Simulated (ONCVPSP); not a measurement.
Scattering properties, ONCV potential for Pu

* Element: plutonium (Pu)
* Generator: ONCVPSP 4.0.1
* Type: optimised norm-conserving Vanderbilt (ONCV)
* Functional: PBE
* Relativity: scalar-relativistic
* Frozen core: [Xe] 4f14 5d10
* Valence charge: 16
* Reference configuration: 5f6 6s2 6p6 7s1 (charge +1)
* Partial waves: 6s+7s: rc 1.95 bohr, ncon 4, nbas 8, qcut 5.5 1/bohr, 2 projectors; 6p: rc 2.70 bohr, ncon 4, nbas 9, qcut 4.6 1/bohr, 1 projector; d scattering state at 0.21 Ha: rc 2.10 bohr, ncon 3, nbas 7, qcut 3.9 1/bohr, 2 projectors, debl 1.9 Ha; 5f: rc 1.80 bohr, ncon 5, nbas 10, qcut 9.5 1/bohr, 2 projectors, debl 2 Ha
* Local potential: polynomial inside 1.15 bohr (lpopt 5, dvloc0 1 Ha)
* Core correction: none

In the d channel the program set the typed energies aside and used 0.050, 1.950 Ha.

The phase is arctan(r·R′/R) of the radial function R(r), unwrapped; energies in Ha, scanned from -4 to 5 Ha. A pole is an energy at which the radial function vanishes at the test radius. The pseudo phase is shifted by a multiple of π to meet the all-electron one at the reference energy, and phase errors are pseudo minus all-electron; the curves can meet again beyond the range given. Levels narrower than the energy grid can be missing from the lists of poles. Where the grid stepped over a known ghost or core level, its pole and its step of π were put in at the level’s energy.

```json
{"channel": "s", "radius (bohr)": "1.98", "reference energy (Ha)": "-0.33", "poles, all-electron": "-1.37", "poles, pseudo": "-1.37", "unbroken range about the reference energy with phases within 0.05 rad": "the whole range", "phase error 1 Ha above the reference energy (rad)": "-0.000"}
{"channel": "p", "radius (bohr)": "2.75", "reference energy (Ha)": "-1.05", "poles, all-electron": "-0.85, 2.67", "poles, pseudo": "-3.16, -0.85, 2.23", "unbroken range about the reference energy with phases within 0.05 rad": "-3.1 to 0.1", "phase error 1 Ha above the reference energy (rad)": "-0.025"}
{"channel": "d", "radius (bohr)": "2.14", "reference energy (Ha)": "0.05", "poles, all-electron": "1.78", "poles, pseudo": "1.78, 3.27", "unbroken range about the reference energy with phases within 0.05 rad": "below 3.1", "phase error 1 Ha above the reference energy (rad)": "-0.000"}
{"channel": "f", "radius (bohr)": "1.83", "reference energy (Ha)": "-0.30", "poles, all-electron": "0.25", "poles, pseudo": "0.25", "unbroken range about the reference energy with phases within 0.05 rad": "the whole range", "phase error 1 Ha above the reference energy (rad)": "-0.000"}
```

Note: ghosts flagged at negative energy: s at -232.0 eV, p at -86.0 eV; GHOST(+) flagged for d at 87.5 eV. A true bound ghost makes a file unfit for plane-wave use.

Phases in the d channel:

```json
{"E (Ha)": "-3.98", "all-electron": "1.395", "pseudo": "1.350"}
{"E (Ha)": "-3.74", "all-electron": "1.359", "pseudo": "1.340"}
{"E (Ha)": "-3.50", "all-electron": "1.341", "pseudo": "1.329"}
{"E (Ha)": "-3.26", "all-electron": "1.324", "pseudo": "1.315"}
{"E (Ha)": "-3.02", "all-electron": "1.307", "pseudo": "1.300"}
{"E (Ha)": "-2.78", "all-electron": "1.288", "pseudo": "1.281"}
{"E (Ha)": "-2.54", "all-electron": "1.265", "pseudo": "1.259"}
{"E (Ha)": "-2.30", "all-electron": "1.237", "pseudo": "1.231"}
{"E (Ha)": "-2.06", "all-electron": "1.202", "pseudo": "1.196"}
{"E (Ha)": "-1.82", "all-electron": "1.156", "pseudo": "1.151"}
{"E (Ha)": "-1.58", "all-electron": "1.093", "pseudo": "1.089"}
{"E (Ha)": "-1.34", "all-electron": "1.004", "pseudo": "0.999"}
{"E (Ha)": "-1.10", "all-electron": "0.865", "pseudo": "0.860"}
{"E (Ha)": "-0.86", "all-electron": "0.633", "pseudo": "0.628"}
{"E (Ha)": "-0.62", "all-electron": "0.235", "pseudo": "0.231"}
{"E (Ha)": "-0.38", "all-electron": "-0.316", "pseudo": "-0.317"}
{"E (Ha)": "-0.14", "all-electron": "-0.780", "pseudo": "-0.780"}
{"E (Ha)": "0.10", "all-electron": "-1.061", "pseudo": "-1.061"}
{"E (Ha)": "0.34", "all-electron": "-1.227", "pseudo": "-1.227"}
{"E (Ha)": "0.58", "all-electron": "-1.333", "pseudo": "-1.333"}
{"E (Ha)": "0.82", "all-electron": "-1.406", "pseudo": "-1.406"}
{"E (Ha)": "1.06", "all-electron": "-1.460", "pseudo": "-1.461"}
{"E (Ha)": "1.30", "all-electron": "-1.504", "pseudo": "-1.504"}
{"E (Ha)": "1.54", "all-electron": "-1.539", "pseudo": "-1.539"}
{"E (Ha)": "1.78", "all-electron": "-1.571", "pseudo": "-1.571"}
{"E (Ha)": "2.02", "all-electron": "-1.600", "pseudo": "-1.600"}
{"E (Ha)": "2.26", "all-electron": "-1.628", "pseudo": "-1.628"}
{"E (Ha)": "2.50", "all-electron": "-1.657", "pseudo": "-1.658"}
{"E (Ha)": "2.74", "all-electron": "-1.687", "pseudo": "-1.692"}
{"E (Ha)": "2.98", "all-electron": "-1.722", "pseudo": "-1.744"}
{"E (Ha)": "3.22", "all-electron": "-1.764", "pseudo": "-4.164"}
{"E (Ha)": "3.46", "all-electron": "-1.818", "pseudo": "-4.878"}
{"E (Ha)": "3.70", "all-electron": "-1.893", "pseudo": "-4.951"}
{"E (Ha)": "3.94", "all-electron": "-2.009", "pseudo": "-5.034"}
{"E (Ha)": "4.18", "all-electron": "-2.212", "pseudo": "-5.154"}
{"E (Ha)": "4.42", "all-electron": "-2.617", "pseudo": "-5.360"}
{"E (Ha)": "4.66", "all-electron": "-3.310", "pseudo": "-5.764"}
{"E (Ha)": "4.90", "all-electron": "-3.887", "pseudo": "-6.444"}
```

The phases are scanned on a grid, which can step over a narrow ghost, so a range of agreement may be shorter than given.

Timing: the ONCVPSP run behind this needed 9.2 s (wall time) on one thread (processor not recorded).
